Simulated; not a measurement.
Reaction (redistribution): `B[SiH2]N=C` + `O[Si]([SiH3])(Cl)Br` → `C=N[SiH2]Br` + `B[Si](O)([SiH3])Cl`

Program: an electronic-structure code. Geometries: PBE0-D4/def2-TZVP. ΔE: electronic, gas phase. CCSD(T)/CBS is the MP2 limit (def2-TZVPP, def2-QZVPP) plus CCSD(T) − MP2 in def2-TZVPP, frozen cores. Functionals use def2-TZVPP. For Br outer-core shells are correlated without core-valence functions, which leaves a few kJ/mol of doubt a bond. Scalar relativity is left out up to krypton. One conformer a species, not always the lowest. Close contacts that the SMILES don't draw, and that count in the energies: Cl···B 2.33 Å in `B[Si](O)([SiH3])Cl`.

`B[SiH2]N=C`:

Cartesian coordinates in Å:
```
B 1.905 -0.502 0.681
Si 0.359 -0.330 -0.583
N -1.181 -0.287 0.244
C -1.995 0.668 0.174
H 3.015 -0.545 0.234
H 1.780 -0.569 1.867
H 0.342 -1.528 -1.470
H 0.549 0.881 -1.451
H -2.940 0.633 0.730
H -1.834 1.578 -0.427
```

`O[Si]([SiH3])(Cl)Br`:

```xyz
9

O     1.733    0.654    0.597
Si    0.704   -0.142   -0.382
Si   -1.455    0.025    0.475
Cl    1.267   -2.112   -0.549
Br    0.791    0.715   -2.434
H     2.663    0.695    0.361
H    -2.363   -0.716   -0.436
H    -1.495   -0.574    1.833
H    -1.846    1.456    0.533
```

`C=N[SiH2]Br`:

Z-matrix (Å, degrees):
```
Si
N 1 1.735
Br 1 2.213 2 108.0
H 1 1.488 2 112.6 3 118.7
H 1 1.478 2 108.7 3 -117.3
C 2 1.259 1 122.8 3 -115.2
H 6 1.102 2 124.3 1 0.3
H 6 1.096 2 120.1 1 -179.7
```

`B[Si](O)([SiH3])Cl`:

Z-matrix (Å, degrees):
```
B
Cl 1 2.334
Si 1 1.947 2 59.9
H 1 1.192 2 103.2 3 115.6
H 1 1.192 2 103.2 3 -116.7
O 3 1.638 1 119.0 2 103.7
Si 3 2.342 1 126.9 2 -93.3
H 6 0.959 3 118.6 1 -165.1
H 7 1.484 3 109.4 1 25.8
H 7 1.489 3 109.4 1 146.1
H 7 1.487 3 110.0 1 -94.8
```

```csv
species,r2SCAN-D4 energy (Eh)
`B[SiH2]N=C`,-410.70165
`O[Si]([SiH3])(Cl)Br`,-3691.06436
`C=N[SiH2]Br`,-2958.89891
`B[Si](O)([SiH3])Cl`,-1142.86408
```

Q: Work out ΔE.

A: ΔE = (-2958.89891) + (-1142.86408) − (-410.70165) − (-3691.06436) = 0.00302 Eh = +0.08 eV. CCSD(T)/CBS gives +0.18 eV.

Largest T1 diagnostic among the species: 0.013.

From PBE to PBE0 (25 % exact exchange), in def2-TZVPP and without D4, ΔE moves by +0.08 eV. In def2-TZVPP, CCSD(T) changes the Hartree–Fock value by −0.29 eV (the triples alone add −0.06 eV) and MP2 changes it by −0.32 eV.

Wall times of runs on species here (8 to 11 atoms): PBE0-D4/def2-TZVPP single point (4 runs), 1.9 to 13 s each; r2SCAN-D4/def2-TZVPP single point (4 runs), 3.2 to 14 s each; MP2/def2-QZVPP single point (4 runs), 11 to 58 s each; PBE0-D4/def2-TZVP relaxation (4 runs), 18 s to 1.7 min each; PBE0-D4/def2-TZVP vibrational analysis (3 runs), 72 s to 4.7 min each; CCSD(T)/def2-TZVPP single point (4 runs), 58 s to 5.3 min each. They ran on 2 to 4 threads of AMD EPYC 7B13 or Arm Neoverse V2 (where recorded). Some hosts were shared with other jobs. The program was a development build.
